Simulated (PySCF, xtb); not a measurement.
C2H9BFN, neutral, multiplicity 1. Atoms are numbered in the order given.

```xyz
14

B     -0.5463    -0.6235    -0.9041
H      0.4238    -1.3282    -1.2198
H     -1.5733    -1.2395    -0.5859
F     -0.7811     0.4611    -1.7659
C      1.1028     0.9664     0.3210
N     -0.0675     0.0865     0.5288
C      0.1436    -0.9189     1.5879
H      1.3607     1.5275     1.2422
H      1.9579     0.3348     0.0142
H      0.8650     1.6586    -0.5063
H     -0.8700     0.6790     0.7932
H      0.4301    -0.4434     2.5475
H      0.9466    -1.6056     1.2604
H     -0.7850    -1.5051     1.7130
```
Charge 0, spin multiplicity 1.

Geometry: PBE-D3(BJ)/def2-SVP. The structure was generated by enumeration; whether it is a known compound was not checked.

Calculation: C-PCM-B3LYP/def2-SVP in PySCF.

The values are the electrostatic part of the solvation free energy, E(continuum) − E(gas) at the gas-phase geometry, in a cavity of scaled van der Waals radii (PySCF's table); cavitation and dispersion terms are not included. In vacuum the orbital gap is 7.64 eV. The dipole moment in vacuum is 5.60 D.

```tsv
solvent	ε	ΔG(elec) (kcal/mol)	dipole (D)	gap (eV)
water	78.36	-10.6	6.78	8.93
methanol	32.61	-10.4	6.76	8.90
N,N-dimethylformamide	37.22	-10.4	6.76	8.91
```

For comparison, GFN2-xTB/ALPB(water) (xtb, at the GFN2-xTB geometry, all terms of that model) gives -11.5 kcal/mol.
